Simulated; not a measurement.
Reactions of C2H6BFSe, SMILES `C[Se]B(C)F`.

Calculated with an electronic-structure code (gas phase, PBE0-D4/def2-TZVP geometries, no zero-point term in ΔE). CCSD(T)/CBS is the MP2 limit (def2-TZVPP, def2-QZVPP) plus CCSD(T) − MP2 in def2-TZVPP, frozen cores. This one scheme is used for every species. DFT in def2-TZVPP. Triplets are unrestricted, without spin–orbit coupling. For Ge, Se outer-core shells are correlated without core-valence functions, which leaves a few kJ/mol of doubt a bond. Scalar relativity is left out up to krypton. One conformer a species, not always the lowest. Close contacts that the SMILES don't draw, and that count in the energies: Al···F 2.01 Å in `CB(F)[NH][AlH2]`.

```csv
reaction,MP2/CBS(def2) (eV),r2SCAN-D4 (eV),ωB97M-V (eV)
`C[Se]B(C)F` → `C[Se]BF` + `[CH2]` (triplet),5.18,4.84,5.08
`C[Se]B(C)F` + H₂ → `C[Se]BF` + CH₄,-0.13,-0.15,-0.17
`C[Se]B(C)F` + `C[O][Al]([OH])[F]` → `C[O][Al]([F])[O]C` + `C[Se]BF`,1.31,1.23,1.22
`C[Se]B(C)F` + `CO[SiH3]` → `CO[SiH2][Se]C` + `CBF`,-0.04,0.02,-0.03
`C[Se]B(C)F` + `[OH][GeH2][SH]` → `C[S][GeH2][OH]` + `CB(F)[SeH]`,0.14,0.13,0.13
`C[Se]B(C)F` + `C=N` → `C=NB(C)F` + `C[SeH]`,-0.05,-0.16,-0.16
`C[Se]B(C)F` + `C[O][Al]([OH])[Cl]` → `C[Se]B(F)Cl` + `C[O][Al]([CH3])[OH]`,0.84,0.82,0.81
`C[Se]B(C)F` + `[BH2][AlH2]` → `C[Se][BH][AlH2]` + `CBF`,-0.49,-0.48,-0.44
`C[Se]B(C)F` + `C#C` → `C#CB(C)F` + `C[SeH]`,0.29,0.21,0.20
`C[Se]B(C)F` + `[NH2][AlH2]` → `CB(F)[NH][AlH2]` + `C[SeH]`,-0.47,-0.51,-0.56
```

Task: Give the CCSD(T)/CBS values in the same order. (An estimate is asked.)

Result: The calculation gave: 5.04, -0.18, 1.23, -0.02, 0.13, -0.07, 0.85, -0.47, 0.25, -0.51 eV.

Largest T1 diagnostic: 0.014, for `C[Se][BH][AlH2]`.

Wall times of runs on species here (2 to 13 atoms): PBE0-D4/def2-TZVPP single point (25 runs), 0.05 to 6 s each on 2 to 4 threads, plus one NVIDIA H100 GPU for one of the runs; PBE0-D4/def2-TZVP vibrational analysis (22 runs), 0.15 s to 5.4 min each on 2 to 4 threads. They ran on various AMD EPYC, Arm Neoverse and Intel Xeon processors (where recorded). Some hosts and some GPUs were shared, so the times are rough. The program was a development build.
